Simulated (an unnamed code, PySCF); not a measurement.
Isomers of C3H4O. Gas-phase values, no solvent. One relaxed conformer stands for each flexible species; it need not be the lowest. Strings in code marks are SMILES.

Quantity: electronic energy of isomers of C3H4O relative to `CC=C=O`, in kcal/mol. The restricted reference of `CC1=CO1` is unstable towards unrestricted orbitals.

Level 1: PBE-D3(BJ)/def2-TZVP // M06-2X/def2-TZVP (PySCF)
Level 2: frozen-core MP2/cc-pVQZ // M06-2X/def2-TZVP (unnamed code)
Level 3: PBE/6-31G* // M06-2X/def2-TZVP (PySCF)
Level 4: frozen-core MP2/6-31G* // M06-2X/def2-TZVP (PySCF)

```tsv
species	level 1	level 2	level 3	level 4
`CC#CO`	33.6	28.6	37.1	34.1
`C#COC`	47.2	42.7	48.1	44.5
`O=C1CC1`	19.3	20.5	17.6	18.5
`C=C1CO1`	29.5	31.4	28.5	31.9
`CC1=CO1`	68.5	68.9	70.2	70.7
`C#CCO`	35.3	27.2	41.4	33.5
`OC1=CC1` (H–O–C–C torsion 180°)	43.1	42.1	45.3	46.7
`C=C=CO`	25.9	27.1	29.6	32.3
`OC1C=C1` (H–O–C–C torsion 97°)	44.4	41.1	48.5	46.1
```
